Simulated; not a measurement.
Geometry optimisation, RKS PBE/def2-mTZVP.

The input (input.yaml):

```yaml
crystal:
  periodic: [false, false, false]
  atoms:
    - { symbol: B, position_ang: [0.049582, -0.377568, 0.223125] }
    - { symbol: O, position_ang: [-0.780522, -0.890807, 1.217326] }
    - { symbol: H, position_ang: [-1.692892, -1.024673, 0.900198] }
    - { symbol: H, position_ang: [1.210958, -0.273676, 0.514009] }
    - { symbol: H, position_ang: [-0.377776, -0.207217, -0.890417] }
    - { symbol: O, position_ang: [-0.353545, 1.932324, 1.362012] }
    - { symbol: C, position_ang: [0.872825, 2.509834, 1.826643] }
    - { symbol: H, position_ang: [1.682304, 1.762658, 1.916566] }
    - { symbol: H, position_ang: [1.174222, 3.250201, 1.074574] }
    - { symbol: H, position_ang: [0.74014, 3.020466, 2.79788] }
    - { symbol: H, position_ang: [-0.585395, 1.181959, 1.965884] }
basis:
  gaussian: { orbitals: def2-mTZVP }
hamiltonian:
  xc: pbe
relax:
  f_tol: 0.03
  max_steps: 50
output:
  orbitals: {}
```

Command:

```bash
$ dft run input.yaml --threads 2 --pin off --max-ram 3072MiB --backend cpu --events-out ev --progress --plain --runs-dir out
```

**Question.** Where does it end, and by what steps?

**Answer.** The run converged. After 14 steps the energy has fallen by 0.122 eV; H5 moved furthest, 0.72 Å. Joined: B1–O6.

| step | energy less start (eV) | largest force component (eV/Å) | accepted |
| --- | --- | --- | --- |
| 0 | 0.0000 | 0.597 | yes |
| 1 | -0.0196 | 0.349 | yes |
| 2 | -0.0366 | 0.318 | yes |
| 3 | -0.0631 | 0.378 | yes |
| 4 | -0.0872 | 0.587 | yes |
| 5 | -0.1005 | 0.397 | yes |
| 6 | -0.1147 | 0.134 | yes |
| 7 | -0.1141 | 0.132 | no |
| 8 | -0.1182 | 0.046 | yes |
| 9 | -0.1192 | 0.089 | yes |
| 10 | -0.1182 | 0.150 | no |
| 11 | -0.1208 | 0.049 | yes |
| 12 | -0.1213 | 0.035 | yes |
| 13 | -0.1216 | 0.031 | yes |
| 14 | -0.1217 | 0.015 | yes |

```xyz
11
Properties=species:S:1:pos:R:3
B 0.042 -0.036 0.463
O -0.842 -0.965 1.051
H -1.716 -0.949 0.623
H 1.206 -0.219 0.752
H -0.226 0.441 -0.619
O -0.277 1.458 1.524
C 0.843 2.365 1.673
H 1.743 1.827 2.005
H 1.023 2.794 0.681
H 0.584 3.165 2.379
H -0.440 1.002 2.376
```

Whether the end is a true minimum wasn't checked by a vibrational analysis.

Run time: 29 s on 2 threads of AMD EPYC 7R43 64-Core Processor (Zen 3), on a shared host, peak memory 0.2 GiB.
